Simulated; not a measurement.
Reactions of C4H10S, SMILES `CCCSC`.

Gas-phase electronic energies from the program, PBE0-D4/def2-TZVP geometries. CCSD(T)/CBS is the MP2 limit (def2-TZVPP, def2-QZVPP) plus CCSD(T) − MP2 in def2-TZVPP, frozen cores. This one scheme is used for every species. DFT in def2-TZVPP. B3LYP here is the variant with VWN-RPA as its local correlation; programs differ in this. Elements past krypton have def2 core potentials. For Br, Ge, Sn outer-core shells are correlated without core-valence functions, which leaves a few kJ/mol of doubt a bond. Scalar relativity is left out up to krypton. Each species was taken in one conformer, which may not be the lowest.

```
                                           reaction  ωB97X-V (eV)  B2PLYP (eV)  B3LYP-D4 (eV)  ωB97M-V (eV)
                    `CCCSC` + HBr → `CCCBr` + CH₃SH          0.07         0.03           0.06          0.08
   `CCCSC` + `[NH2][GeH3]` → `CC[NH][GeH3]` + `CSC`          0.33         0.32           0.32          0.35
            `CCCSC` + `OB(F)F` → `CCOB(F)F` + `CSC`          0.38         0.37           0.37          0.41
`CCCSC` + `N[CH2][SnH3]` → `CN[CH2][SnH3]` + `CCSC`          0.24         0.23           0.23          0.26
              `CCCSC` + `N=CCO` → `COCC=N` + `CCSC`          0.60         0.59           0.58          0.63
  `CCCSC` + `N[SiH](O)Cl` → `CO[SiH](N)Cl` + `CCCS`          0.50         0.51           0.48          0.52
               `CCCSC` + `C#CC` → `C#CCCCC` + CH₃SH          0.00         0.00           0.04          0.01
                  `CCCSC` + `COC` → `CCOC` + `CCCS`         -0.18        -0.18          -0.15         -0.18
```

(1) Give the CCSD(T)/CBS values in the same order. (Estimate.)

Largest T1 diagnostic: 0.012, for `N=CCO`.

## Answers

(1) Computed: 0.07, 0.36, 0.46, 0.26, 0.64, 0.56, 0.00, -0.18 eV.

Wall-clock times of runs on species here (2 to 16 atoms): PBE0-D4/def2-TZVPP single point (21 runs), 0.35 to 6 s each on 2 to 4 threads, plus one NVIDIA H100 GPU for one of the runs; PBE0-D4/def2-TZVP vibrational analysis (17 runs), 3.5 s to 5.2 min each on 2 to 4 threads, plus one NVIDIA H100 GPU for 2 of the runs. They ran on various AMD EPYC, Arm Neoverse and Intel Xeon processors (where recorded). Some hosts and some GPUs were shared, and the program was a development build.
